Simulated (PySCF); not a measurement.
C5H11Te, charge +1, singlet, geometry from GFN2-xTB (a state made from the parent by changing its charge) (core potentials on Te).

Input for PySCF:
```python
from pyscf import gto, scf, dft

mol = gto.M(
    atom='''
C     2.45093753    0.67229573    1.04245502
C     1.93608110    0.09701830   -0.19246417
Te    0.06500009   -0.37297469   -0.71944426
C    -1.04164612    0.23310829    1.12377920
C    -2.33356411   -0.56230883    1.15774630
C    -1.27071350    1.73218822    1.10996991
H     1.69689534    0.86154037    1.80178292
H     2.97924399    1.60418971    0.81177380
H     3.23072044    0.01826996    1.44768547
H     2.67756294   -0.12193408   -0.95601338
H    -0.38908996   -0.06638076    1.94875638
H    -2.86774093   -0.32669023    2.07703197
H    -2.98295095   -0.30602703    0.32166933
H    -2.14559345   -1.63559226    1.14697742
H    -1.77143295    2.01603025    2.03468681
H    -0.33926014    2.29277472    1.04495281
H    -1.91492824    2.02469342    0.28288023
''',
    basis='def2-svp',
    ecp={'Te': 'def2-svp'},
    charge=1,
    verbose=4,
)

mf = dft.RKS(mol)
mf.xc = 'camb3lyp'
mf = mf.density_fit(auxbasis='def2-universal-jkfit')
mf.kernel()
```

Q: What does this run give for the Mulliken (on the basis functions themselves) charges in atom order, HOMO energy?

A: 
```yaml
Mulliken (on the basis functions themselves) charges in atom order: C1 0.01, C2 -0.18, Te3 0.56, C4 -0.34, C5 0.02, C6 0.05, H7 0.07, H8 0.11, H9 0.11, H10 0.14, H11 0.09, H12 0.07, H13 0.05, H14 0.06, H15 0.07, H16 0.04, H17 0.05
HOMO energy: -13.65 eV
```

Q: Roughly what does it cost on one core?

A: around 22 core-seconds (rough).
